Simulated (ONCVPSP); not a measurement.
## Pseudopotential generation for francium (Fr): ONCV, PBE, fully relativistic.

ONCVPSP 4.0.1 was run on this input:

```
# ATOM AND REFERENCE CONFIGURATION
# atsym  z   nc   nv     iexc    psfile
  Fr 87.00   13    3        4      upf
#
#   n    l    f
    1    0    2.00
    2    0    2.00
    2    1    6.00
    3    0    2.00
    3    1    6.00
    3    2   10.00
    4    0    2.00
    4    1    6.00
    4    2   10.00
    4    3   14.00
    5    0    2.00
    5    1    6.00
    5    2   10.00
    6    0    2.00
    6    1    6.00
    7    0    1.00
#
# PSEUDOPOTENTIAL AND OPTIMIZATION
# lmax
    3
#
#   l,   rc,      ep,       ncon, nbas, qcut
    0    2.40    0.00    3    7    4.00
    1    3.05    0.00    4    7    4.90
    2    2.70    0.05    4    7    4.10
    3    2.35    0.14    4    9    5.20
#
# LOCAL POTENTIAL
# lloc, lpopt,  rc(5),   dvloc0
    4    5    1.95   -1.00
#
# VANDERBILT-KLEINMAN-BYLANDER PROJECTORs
# l, nproj, debl
    0    2    1.70
    1    3    1.90
    2    2    0.40
    3    1    1.00
#
# MODEL CORE CHARGE
# icmod, fcfact, rcfact
    0    0.00    0.00
#
# LOG DERIVATIVE ANALYSIS
# epsh1, epsh2, depsh
   -3.00    5.00    0.02
#
# OUTPUT GRID
# rlmax, drl
    6.00    0.01
#
# TEST CONFIGURATIONS
# ncnf
    4
# nvcnf
#   n    l    f
    3
    6    0    2.00
    6    1    6.00
    7    0    0.00
#
    3
    6    0    2.00
    6    1    6.00
    7    0    0.50
#
    4
    6    0    2.00
    6    1    6.00
    7    0    0.00
    7    1    1.00
#
    3
    6    0    1.00
    6    1    6.00
    7    0    1.00
#
```

Command:

```bash
oncvpspr.x < Fr.dat > Fr.out
```

Output (shortened: citation, most of the input echo, consistency checks and plot data are left out):

```
ONCVPSP  (Optimized Norm-Conservinng Vanderbilt PSeudopotential)
relativistic version 4.0.1

#   n    l    f        energy (Ha)
    1    0    2.00    -3.7194515D+03
    2    0    2.00    -6.7970879D+02
    2    1    6.00    -5.4709670D+02    -6.5404603D+02
    3    0    2.00    -1.6762215D+02
    3    1    6.00    -1.3174705D+02    -1.5601612D+02
    3    2   10.00    -1.0800627D+02    -1.1306085D+02
    4    0    2.00    -4.0543028D+01
    4    1    6.00    -2.9275185D+01    -3.5414368D+01
    4    2   10.00    -1.9877481D+01    -2.1019099D+01
    4    3   14.00    -8.8057516D+00    -9.0857049D+00
    5    0    2.00    -8.1121519D+00
    5    1    6.00    -4.9173995D+00    -6.2320089D+00
    5    2   10.00    -2.0299184D+00    -2.2122600D+00
    6    0    2.00    -1.0383121D+00
    6    1    6.00    -4.0436069D-01    -5.7154976D-01
    7    0    1.00    -7.9815107D-02

Reference configufation results
  iterations    26
  all-electron total energy (Ha)   -2.43287530D+04

Begin loop to  construct optimized pseudo wave functions
and semi-local pseudopoentials for all angular momenta

Calculating optimized projector #   1

 for l=   0

    Fraction of norm inside rc  0.866580
    Optimizing pswf for qcut=   4.00 a_B^-1,  ecut=   8.01 Ha
    Residual kinetic energy error=  7.98D-05 Ha

    Energy error per electron        Cutoff
         Ha          eV             Ha
         0.01000     0.27211        4.65
         0.00100     0.02721        6.41
         0.00010     0.00272        7.86
         0.00001     0.00027       26.99

Calculating optimized projector #   2

 for l=   0

    Fraction of norm inside rc  0.035585
    Optimizing pswf for qcut=   4.00 a_B^-1,  ecut=   8.01 Ha
    Residual kinetic energy error=  2.65D-05 Ha

    Energy error per electron        Cutoff
         Ha          eV             Ha
         0.01000     0.27211        1.75
         0.00100     0.02721        5.42
         0.00010     0.00272        7.12
         0.00001     0.00027       10.72

   Wellstate for l =  1  n =  8 kap= -2
     eigenvalue =   1.4956
     asymptotic potential =   1.9956
     half-point radius =  4.7469

   Wellstate for l =  1  n = 10 kap= -2
     eigenvalue =   3.3956
     asymptotic potential =   3.8956
     half-point radius =  5.4296

Calculating optimized projector #   1

 for l=   1

    Fraction of norm inside rc  0.819974
    Optimizing pswf for qcut=   4.90 a_B^-1,  ecut=  12.03 Ha
    Residual kinetic energy error=  5.91D-08 Ha

    Energy error per electron        Cutoff
         Ha          eV             Ha
         0.01000     0.27211        2.35
         0.00100     0.02721        6.22
         0.00010     0.00272        8.08
         0.00001     0.00027        9.41

Calculating optimized projector #   2

 for l=   1

    Fraction of norm inside rc  0.276258
    Optimizing pswf for qcut=   4.90 a_B^-1,  ecut=  12.03 Ha
    Residual kinetic energy error=  1.07D-05 Ha

    Energy error per electron        Cutoff
         Ha          eV             Ha
         0.01000     0.27211        5.77
         0.00100     0.02721        8.73
         0.00010     0.00272       10.76
         0.00001     0.00027       12.25

Calculating optimized projector #   3

 for l=   1

    Fraction of norm inside rc  0.137881
    Optimizing pswf for qcut=   4.90 a_B^-1,  ecut=  12.03 Ha
    Residual kinetic energy error=  1.53D-04 Ha

    Energy error per electron        Cutoff
         Ha          eV             Ha
         0.01000     0.27211        7.71
         0.00100     0.02721       10.14
         0.00010     0.00272       12.53
         0.00001     0.00027       22.66

   Wellstate for l =  1  n =  8 kap=  1
     eigenvalue =   1.3285

   Wellstate for l =  1  n = 10 kap=  1
     eigenvalue =   3.2991

Calculating optimized projector #   1

 for l=   1

    Fraction of norm inside rc  0.908703
    Optimizing pswf for qcut=   4.90 a_B^-1,  ecut=  12.03 Ha
    Residual kinetic energy error=  4.69D-08 Ha

    Energy error per electron        Cutoff
         Ha          eV             Ha
         0.01000     0.27211        2.75
         0.00100     0.02721        3.95
         0.00010     0.00272        7.16
         0.00001     0.00027        8.93

Calculating optimized projector #   2

 for l=   1

    Fraction of norm inside rc  0.318480
    Optimizing pswf for qcut=   4.90 a_B^-1,  ecut=  12.03 Ha
    Residual kinetic energy error=  1.27D-05 Ha

    Energy error per electron        Cutoff
         Ha          eV             Ha
         0.01000     0.27211        4.19
         0.00100     0.02721        8.25
         0.00010     0.00272       10.70
         0.00001     0.00027       12.39

Calculating optimized projector #   3

 for l=   1

    Fraction of norm inside rc  0.147284
    Optimizing pswf for qcut=   4.90 a_B^-1,  ecut=  12.03 Ha
    Residual kinetic energy error=  1.65D-04 Ha

    Energy error per electron        Cutoff
         Ha          eV             Ha
         0.01000     0.27211        7.25
         0.00100     0.02721        9.85
         0.00010     0.00272       13.29
         0.00001     0.00027       24.02

   Wellstate for l =  2  n =  6 kap= -3
     eigenvalue =   0.0500
     asymptotic potential =   0.5500
     half-point radius =  7.6101

   Wellstate for l =  2  n =  7 kap= -3
     eigenvalue =   0.4500
     asymptotic potential =   0.9500
     half-point radius =  6.9417

Calculating optimized projector #   1

 for l=   2

    Fraction of norm inside rc  0.210298
    Optimizing pswf for qcut=   4.11 a_B^-1,  ecut=   8.43 Ha
    Residual kinetic energy error=  7.48D-07 Ha

    Energy error per electron        Cutoff
         Ha          eV             Ha
         0.01000     0.27211        1.74
         0.00100     0.02721        2.58
         0.00010     0.00272        4.07
         0.00001     0.00027        6.60

Calculating optimized projector #   2

 for l=   2

    Fraction of norm inside rc  0.211704
    Optimizing pswf for qcut=   4.11 a_B^-1,  ecut=   8.43 Ha
    Residual kinetic energy error=  2.37D-04 Ha

    Energy error per electron        Cutoff
         Ha          eV             Ha
         0.01000     0.27211        2.14
         0.00100     0.02721        3.10
         0.00010     0.00272       16.62
         0.00001     0.00027       30.36

   Wellstate for l =  2  n =  6 kap=  2
     eigenvalue =   0.0500

   Wellstate for l =  2  n =  7 kap=  2
     eigenvalue =   0.4410

Calculating optimized projector #   1

 for l=   2

    Fraction of norm inside rc  0.235372
    Optimizing pswf for qcut=   4.11 a_B^-1,  ecut=   8.43 Ha
    Residual kinetic energy error=  1.94D-06 Ha

    Energy error per electron        Cutoff
         Ha          eV             Ha
         0.01000     0.27211        1.93
         0.00100     0.02721        2.81
         0.00010     0.00272        4.54
         0.00001     0.00027        7.24

Calculating optimized projector #   2

 for l=   2

    Fraction of norm inside rc  0.216844
    Optimizing pswf for qcut=   4.11 a_B^-1,  ecut=   8.43 Ha
    Residual kinetic energy error=  9.01D-05 Ha

    Energy error per electron        Cutoff
         Ha          eV             Ha
         0.01000     0.27211        2.26
         0.00100     0.02721        3.26
         0.00010     0.00272        6.33
         0.00001     0.00027       28.87

   Wellstate for l =  3  n =  5 kap= -4
     eigenvalue =   0.1400
     asymptotic potential =   0.6400
     half-point radius = 13.9536

Calculating optimized projector #   1

 for l=   3

    Fraction of norm inside rc  0.027339
    Optimizing pswf for qcut=   5.20 a_B^-1,  ecut=  13.54 Ha
    Residual kinetic energy error=  6.22D-05 Ha

    Energy error per electron        Cutoff
         Ha          eV             Ha
         0.01000     0.27211        6.10
         0.00100     0.02721       10.18
         0.00010     0.00272       13.14
         0.00001     0.00027       43.15

   Wellstate for l =  3  n =  5 kap=  3
     eigenvalue =   0.1400

Calculating optimized projector #   1

 for l=   3

    Fraction of norm inside rc  0.029734
    Optimizing pswf for qcut=   5.20 a_B^-1,  ecut=  13.54 Ha
    Residual kinetic energy error=  7.37D-05 Ha

    Energy error per electron        Cutoff
         Ha          eV             Ha
         0.01000     0.27211        6.38
         0.00100     0.02721       10.37
         0.00010     0.00272       13.49
         0.00001     0.00027       50.29

Construct Vanderbilt / Kleinmman-Bylander projectors

B matrix Hermiticity error, ll=  0  kap= -1
   1   2    5.3379D-05

  Orthonormal projector coefficients  5.8383E+00  9.4330E-01

B matrix Hermiticity error, ll=  1  kap= -2
   1   2   -1.4710D-04
   1   3   -2.0382D-04
   2   3   -1.3692D-04

  Orthonormal projector coefficients  6.2752E+00  1.4568E+00  1.4568E-01

B matrix Hermiticity error, ll=  1  kap=  1
   1   2   -1.8195D-04
   1   3   -2.6555D-04
   2   3   -1.4718D-04

  Orthonormal projector coefficients  5.6425E+00  1.4864E+00  1.6768E-01

B matrix Hermiticity error, ll=  2  kap= -3
   1   2    1.4890D-05

  Orthonormal projector coefficients  2.6427E+00  8.2119E-01

B matrix Hermiticity error, ll=  2  kap=  2
   1   2    1.5535D-05

  Orthonormal projector coefficients  2.4472E+00  5.1717E-01

 Orthonormal scalar projector coefficients, l =  1
  6.0382E+00  1.4816E+00  1.5811E-01  5.7887E-03  2.5303E-04  2.3702E-06

 Orthonormal spin-orbit projector coefficients, l =  1
  7.2968E-01 -4.2150E-01  8.8700E-02 -1.2894E-02  3.4413E-03 -3.2456E-05

 Orthonormal scalar projector coefficients, l =  2
  2.5360E+00  7.1372E-01  1.4069E-02  2.3106E-04

 Orthonormal spin-orbit projector coefficients, l =  2
  2.9975E-01 -1.1771E-01  2.1230E-02 -3.4912E-03

 Orthonormal scalar projector coefficients, l =  3
 -1.3180E+00 -1.2511E-04

 Orthonormal spin-orbit projector coefficients, l =  3
  1.4722E-02 -3.7336E-03

Pseudoatom total energy  -19.413698

Diagnostic tests using Vanderbilt-Kleinman-Bylander pseudopotentials
  relativistic with J = L +/- 1/2 projectors

   l  kap   rcore       rmatch      e in        delta e    norm test   slope test

   0  -1   2.4070274   2.4801099  -1.0383121   0.0000314   1.0001148   1.0001451
   0  -1   2.4070274   2.4801099  -0.0798151   0.0000003   1.0000078   1.0000219

   1  -2   3.0577379   3.1505775  -0.4043607  -0.0000005   1.0000503   1.0000550
   1   1   3.0577379   3.1505775  -0.5715498   0.0000000   1.0000654   1.0000648
   1  -2   3.0577379   3.1505775   1.4956393   0.0000130   1.0001341   1.0001341
   1   1   3.0577379   3.1505775   1.3991079   0.0000087   1.0001293   1.0001293
   1  -2   3.0577379   3.1505775   3.3956393   0.0000152   1.0002794   1.0002794
   1   1   3.0577379   3.1505775   3.3236135   0.0000327   1.0002435   1.0002435

   2  -3   2.7129428   2.7953137   0.0500000   0.0000015   1.0000673   1.0000673
   2   2   2.7129428   2.7953137   0.0409985   0.0000024   1.0000665   1.0000665
   2  -3   2.7129428   2.7953137   0.4500000   0.0000024   1.0001005   1.0001005
   2   2   2.7129428   2.7953137   0.4390857   0.0000026   1.0001002   1.0001002

   3  -4   2.3501150   2.4214695   0.1400000   0.0000024   1.0000019   1.0000019
   3   3   2.3501150   2.4214695   0.1397112   0.0000041   1.0000042   1.0000042

Diagnostic tests using Vanderbilt-Kleinman-Bylander pseudopotentials
  relativistic with scalar and spin-orbit non-local projectors

   l  kap   rcore       rmatch      e in        delta e    norm test   slope test

   0  -1   2.4070274   2.4801099  -1.0383121   0.0000314   1.0001148   1.0001451
   0  -1   2.4070274   2.4801099  -0.0798151   0.0000003   1.0000078   1.0000219

   1  -2   3.0577379   3.1505775  -0.4043607  -0.0001465   1.0000540   0.9997348
   1   1   3.0577379   3.1505775  -0.5715498  -0.0001179   0.9999978   0.9998414
   1  -2   3.0577379   3.1505775   1.4956393  -0.0001666   1.0002521   1.0002521
   1   1   3.0577379   3.1505775   1.3991079  -0.0002782   1.0002401   1.0002401
   1  -2   3.0577379   3.1505775   3.3956393  -0.0003551   1.0001923   1.0001923
   1   1   3.0577379   3.1505775   3.3236135  -0.0002092   1.0001102   1.0001102

   2  -3   2.7129428   2.7953137   0.0500000  -0.0000306   1.0000667   1.0000667
   2   2   2.7129428   2.7953137   0.0409985  -0.0000295   1.0000653   1.0000653
   2  -3   2.7129428   2.7953137   0.4500000  -0.0000278   1.0000960   1.0000960
   2   2   2.7129428   2.7953137   0.4390857  -0.0000268   1.0000949   1.0000949

   3  -4   2.3501150   2.4214695   0.1400000   0.0000041   0.9999996   0.9999996
   3   3   2.3501150   2.4214695   0.1397112   0.0000060   1.0000017   1.0000017

Ghost test for J = L + 1/2

 Testing for bound ghosts
   n   l    E NL Schr. Eq   E Basis Diag.   E Cutoff

   1   0       -1.038281       -1.038306     32.70
   2   0       -0.079815       -0.027934     32.70

   2   1       -0.404361       -0.404348     32.53

   3   2       -0.007258        0.027538     34.82

 Testing for highly-localized positive-energy ghosts
       l    <radius>/rc     E Basis Diag.   E Cutoff

       0        0.421539        1.109847     32.70  WARNING - GHOST(+)

       1        0.541997        5.778885     32.53  WARNING - GHOST(+)

Ghost test for J = L - 1/2

 Testing for bound ghosts
   n   l    E NL Schr. Eq   E Basis Diag.   E Cutoff

   1   0       -1.038281       -1.038306     32.70
   2   0       -0.079815       -0.027934     32.70

   2   1       -0.571550       -0.571548     32.53

   3   2       -0.009811        0.020209     34.82

 Testing for highly-localized positive-energy ghosts
       l    <radius>/rc     E Basis Diag.   E Cutoff

       0        0.421539        1.109847     32.70  WARNING - GHOST(+)

       1        0.834512        6.192943     32.53  WARNING - GHOST(+)

Test configuration 0

   n   l kap    f        eae           eps        diff
   1   0  -1  2.0000-3719.45152311
   2   0  -1  2.0000 -679.70879330
   2   1  -2  4.0000 -547.09669516
   2   1   1  2.0000 -654.04602689
   3   0  -1  2.0000 -167.62214934
   3   1  -2  4.0000 -131.74704589
   3   1   1  2.0000 -156.01612192
   3   2  -3  6.0000 -108.00627359
   3   2   2  4.0000 -113.06084744
   4   0  -1  2.0000  -40.54302807
   4   1  -2  4.0000  -29.27518485
   4   1   1  2.0000  -35.41436811
   4   2  -3  6.0000  -19.87748090
   4   2   2  4.0000  -21.01909867
   4   3  -4  8.0000   -8.80575157
   4   3   3  6.0000   -9.08570490
   5   0  -1  2.0000   -8.11215185
   5   1  -2  4.0000   -4.91739948
   5   1   1  2.0000   -6.23200887
   5   2  -3  6.0000   -2.02991837
   5   2   2  4.0000   -2.21226004
   6   0  -1  2.0000   -1.03831207   -1.03828066    3.14E-05
   6   1  -2  4.0000   -0.40436069   -0.40436118   -4.90E-07
   6   1   1  2.0000   -0.57154976   -0.57154972    4.22E-08
   7   0  -1  1.0000   -0.07981511   -0.07981481    2.94E-07

    Total energies and differences
      AE_ref= -2.43287530E+04  AE_tst= -2.43287530E+04  dif=  0.00E+00
      PS_ref= -1.94136976E+01  PS_tst= -1.94136976E+01  dif= -1.42E-14
      PSP excitation error=  1.42E-14

Test configuration 1

   n   l kap    f        eae           eps        diff
   1   0  -1  2.0000-3719.64655410
   2   0  -1  2.0000 -679.90366662
   2   1  -2  4.0000 -547.29154955
   2   1   1  2.0000 -654.24088617
   3   0  -1  2.0000 -167.81702665
   3   1  -2  4.0000 -131.94191827
   3   1   1  2.0000 -156.21099749
   3   2  -3  6.0000 -108.20114651
   3   2   2  4.0000 -113.25572010
   4   0  -1  2.0000  -40.73786991
   4   1  -2  4.0000  -29.47000982
   4   1   1  2.0000  -35.60920750
   4   2  -3  6.0000  -20.07229731
   4   2   2  4.0000  -21.21391969
   4   3  -4  8.0000   -9.00056522
   4   3   3  6.0000   -9.28052077
   5   0  -1  2.0000   -8.30680299
   5   1  -2  4.0000   -5.11192189
   5   1   1  2.0000   -6.42661914
   5   2  -3  6.0000   -2.22422376
   5   2   2  4.0000   -2.40660113
   6   0  -1  2.0000   -1.23194432   -1.23195464   -1.03E-05
   6   1  -2  4.0000   -0.59436658   -0.59425499    1.12E-04
   6   1   1  2.0000   -0.76383559   -0.76379922    3.64E-05
   7   0  -1  0.0000   -0.21836536   -0.21836536    0.00E+00

    Total energies and differences
      AE_ref= -2.43287530E+04  AE_tst= -2.43286048E+04  dif=  1.48E-01
      PS_ref= -1.94136976E+01  PS_tst= -1.92654911E+01  dif=  1.48E-01
      PSP excitation error=  1.87E-05

Test configuration 2

   n   l kap    f        eae           eps        diff
   1   0  -1  2.0000-3719.54294414
   2   0  -1  2.0000 -679.80015662
   2   1  -2  4.0000 -547.18805125
   2   1   1  2.0000 -654.13738453
   3   0  -1  2.0000 -167.71351552
   3   1  -2  4.0000 -131.83841025
   3   1   1  2.0000 -156.10748733
   3   2  -3  6.0000 -108.09763806
   3   2   2  4.0000 -113.15221176
   4   0  -1  2.0000  -40.63438218
   4   1  -2  4.0000  -29.36653283
   4   1   1  2.0000  -35.50572128
   4   2  -3  6.0000  -19.96882576
   4   2   2  4.0000  -21.11044519
   4   3  -4  8.0000   -8.89709550
   4   3   3  6.0000   -9.17704962
   5   0  -1  2.0000   -8.20343786
   5   1  -2  4.0000   -5.00863799
   5   1   1  2.0000   -6.32327981
   5   2  -3  6.0000   -2.12107679
   5   2   2  4.0000   -2.30343145
   6   0  -1  2.0000   -1.12926868   -1.12925865    1.00E-05
   6   1  -2  4.0000   -0.49400124   -0.49396495    3.63E-05
   6   1   1  2.0000   -0.66204397   -0.66203502    8.95E-06
   7   0  -1  0.5000   -0.14713106   -0.14711757    1.35E-05

    Total energies and differences
      AE_ref= -2.43287530E+04  AE_tst= -2.43286966E+04  dif=  5.64E-02
      PS_ref= -1.94136976E+01  PS_tst= -1.93573190E+01  dif=  5.64E-02
      PSP excitation error=  3.64E-06

Test configuration 3

   n   l kap    f        eae           eps        diff
   1   0  -1  2.0000-3719.50505558
   2   0  -1  2.0000 -679.76226094
   2   1  -2  4.0000 -547.15014205
   2   1   1  2.0000 -654.09946516
   3   0  -1  2.0000 -167.67566840
   3   1  -2  4.0000 -131.80056184
   3   1   1  2.0000 -156.06963541
   3   2  -3  6.0000 -108.05978866
   3   2   2  4.0000 -113.11436051
   4   0  -1  2.0000  -40.59655175
   4   1  -2  4.0000  -29.32869931
   4   1   1  2.0000  -35.46788921
   4   2  -3  6.0000  -19.93099111
   4   2   2  4.0000  -21.07261083
   4   3  -4  8.0000   -8.85926310
   4   3   3  6.0000   -9.13921728
   5   0  -1  2.0000   -8.16560251
   5   1  -2  4.0000   -4.97076630
   5   1   1  2.0000   -6.28543237
   5   2  -3  6.0000   -2.08316366
   5   2   2  4.0000   -2.26552244
   6   0  -1  2.0000   -1.09148415   -1.09146158    2.26E-05
   6   1  -2  4.0000   -0.45517265   -0.45506707    1.06E-04
   6   1   1  2.0000   -0.62388776   -0.62383796    4.98E-05
   7   0  -1  0.0000   -0.10712873   -0.21836536   -1.11E-01
   7   1  -2  0.6667   -0.04435417   -0.04435310    1.07E-06
   7   1   1  0.3333   -0.05234993   -0.05234863    1.30E-06

    Total energies and differences
      AE_ref= -2.43287530E+04  AE_tst= -2.43286947E+04  dif=  5.83E-02
      PS_ref= -1.94136976E+01  PS_tst= -1.93553870E+01  dif=  5.83E-02
      PSP excitation error=  1.32E-05

Test configuration 4

   n   l kap    f        eae           eps        diff
   1   0  -1  2.0000-3719.87902300
   2   0  -1  2.0000 -680.13234816
   2   1  -2  4.0000 -547.52008458
   2   1   1  2.0000 -654.46976445
   3   0  -1  2.0000 -168.04514533
   3   1  -2  4.0000 -132.16997617
   3   1   1  2.0000 -156.43915501
   3   2  -3  6.0000 -108.42915709
   3   2   2  4.0000 -113.48374514
   4   0  -1  2.0000  -40.96516781
   4   1  -2  4.0000  -29.69701726
   4   1   1  2.0000  -35.83648185
   4   2  -3  6.0000  -20.29912262
   4   2   2  4.0000  -21.44083685
   4   3  -4  8.0000   -9.22728048
   4   3   3  6.0000   -9.50728157
   5   0  -1  2.0000   -8.52997532
   5   1  -2  4.0000   -5.33290757
   5   1   1  2.0000   -6.64914673
   5   2  -3  6.0000   -2.43875786
   5   2   2  4.0000   -2.62243057
   6   0  -1  1.0000   -1.40317962   -1.40719766   -4.02E-03
   6   1  -2  4.0000   -0.73002531   -0.73128911   -1.26E-03
   6   1   1  2.0000   -0.91669179   -0.91988158   -3.19E-03
   7   0  -1  1.0000   -0.27758082   -0.27774363   -1.63E-04

    Total energies and differences
      AE_ref= -2.43287530E+04  AE_tst= -2.43275363E+04  dif=  1.22E+00
      PS_ref= -1.94136976E+01  PS_tst= -1.81950540E+01  dif=  1.22E+00
      PSP excitation error= -1.90E-03
```

The run took about 7.8 s on one core of a shared server CPU.
